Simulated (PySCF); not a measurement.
PySCF input for Al(F)3(OH2) (AlF3H2O), SMILES O.[Al]([F])([F])[F] (of its parts, which are bonded in the computed structure), neutral, multiplicity 1, C-PCM-M06-2X/def2-SVP. Coordinates come from a PBE-D3(BJ)/def2-SVP optimisation.

```python
import numpy as np
from pyscf import gto, scf, dft
from pyscf.solvent import pcm

mol = gto.M(
    atom='''
    Al    0.24196370    0.13313143   -0.00000000
    F     1.63076917   -0.79464167    0.00000001
    F    -0.20840098    0.88435360   -1.43693116
    F    -0.20840100    0.88435359    1.43693117
    O    -1.30023313   -1.09872039   -0.00000001
    H    -1.83468388   -0.85376758    0.78543667
    H    -1.83468387   -0.85376758   -0.78543669
    ''',
    basis='def2-SVP',
    charge=0,
    spin=0,
    max_memory=1600,
    verbose=3,
)
mf = dft.RKS(mol, xc='m06-2x').density_fit(auxbasis='def2-universal-jkfit')
mf.grids.level = 4
mf.conv_tol = 1e-9
mf.max_cycle = 100
mf.kernel()
res = {}
for name, eps in {'water': 78.355, 'chlorobenzene': 5.6968, 'tetrahydrofuran': 7.4257}.items():
    s = mf.PCM()
    s.with_solvent.method, s.with_solvent.eps, s.with_solvent.lebedev_order = 'C-PCM', eps, 29
    s.kernel(mf.make_rdm1())
    res[name] = (s.e_tot, eps, s.dip_moment(), s.mo_energy, s.converged)
    print(f'{name}: electrostatic solvation free energy {(s.e_tot - mf.e_tot) * 627.509474:.3f} kcal/mol')
```

It prints:

```
converged SCF energy = -618.134566125169

WARN: PCM is an experimental feature. It is still in testing.
Features and APIs may be changed in the future.

converged SCF energy = -618.162255439506
Dipole moment(X, Y, Z, Debye): -5.26519, -1.91092, -0.00000
water: electrostatic solvation free energy -17.375 kcal/mol

WARN: PCM is an experimental feature. It is still in testing.
Features and APIs may be changed in the future.

converged SCF energy = -618.157399280118
Dipole moment(X, Y, Z, Debye): -5.16277, -1.88924, -0.00000
chlorobenzene: electrostatic solvation free energy -14.328 kcal/mol

WARN: PCM is an experimental feature. It is still in testing.
Features and APIs may be changed in the future.

converged SCF energy = -618.158606979207
Dipole moment(X, Y, Z, Debye): -5.18814, -1.89468, -0.00000
tetrahydrofuran: electrostatic solvation free energy -15.086 kcal/mol
```

Self-consistency was reached.
